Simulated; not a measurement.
Reactions of ClH3O3Si (`O[Si](O)(O)Cl`).

Isolated molecules relaxed with PBE0-D4/def2-TZVP; ΔE leaves out vibrations. CCSD(T)/CBS is the MP2 limit (def2-TZVPP, def2-QZVPP) plus CCSD(T) − MP2 in def2-TZVPP, frozen cores. This one scheme is used for every species, atoms too. Open shells (•) are unrestricted, without spin–orbit coupling. def2 core potentials past Kr. Bonds to Ge, Te, W are less sure, by a few kJ/mol each and by 10 to 20 or more in all where they break to atoms, as the def2 sets lack core-valence functions. Scalar relativity is left out up to krypton. Each species was taken in one conformer, which may not be the lowest.

Question: Order these by ΔE at CCSD(T)/CBS, lowest first. (Estimate.)
A. `O[Si](O)(O)Cl` + `F[CH2][GeH2][Cl]` → `O[Si](O)(Cl)[GeH2][Cl]` + `OCF`
B. `O[Si](O)(O)Cl` + `FC[SiH](F)Cl` → `O[Si](O)(Cl)[SiH](F)Cl` + `OCF`
C. `O[Si](O)(O)Cl` + H• → `[O][Si](O)(O)Cl`• + H₂
D. `O[Si](O)(O)Cl` + `[OH][W]([F])(=[S])=[S]` → `O[Si](O)(F)Cl` + `[OH][W]([OH])(=[S])=[S]`
E. `O[Si](O)(O)Cl` + `C=C` → `C=C[Si](O)(O)O` + HCl
F. `O[Si](O)(O)Cl` + `CCC[TeH]` → `O[Si](O)(O)[TeH]` + `CCCCl`
G. `O[Si](O)(O)Cl` + `O[SiH2][SiH](F)Cl` → `O[Si](O)(Cl)[SiH](F)Cl` + `O[SiH2]O`
H. `O[Si](O)(O)Cl` + `CO[SiH](C)O` → `CO[SiH](C)O[Si](O)(O)O` + HCl

Answer: H (-34.7 kJ/mol), D (-18.4 kJ/mol), G (+4.9 kJ/mol), F (+74.3 kJ/mol), C (+85.7 kJ/mol), E (+99.4 kJ/mol), A (+123.1 kJ/mol), B (+162.6 kJ/mol).

Largest T1 diagnostic: 0.023, for `[OH][W]([OH])(=[S])=[S]`.

Wall-clock times of runs on species here (2 to 19 atoms): PBE0-D4/def2-TZVPP single point (21 runs), 0.05 to 19 s each on 2 to 6 threads, plus one NVIDIA H100 GPU for 4 of the runs; PBE0-D4/def2-TZVP vibrational analysis (11 runs), 0.15 s to 3.7 min each on 2 to 4 threads, plus one NVIDIA H100 GPU for one of the runs. They ran on various AMD EPYC and Arm Neoverse processors (where recorded). Some hosts and some GPUs were shared with other jobs. The program was a development build.
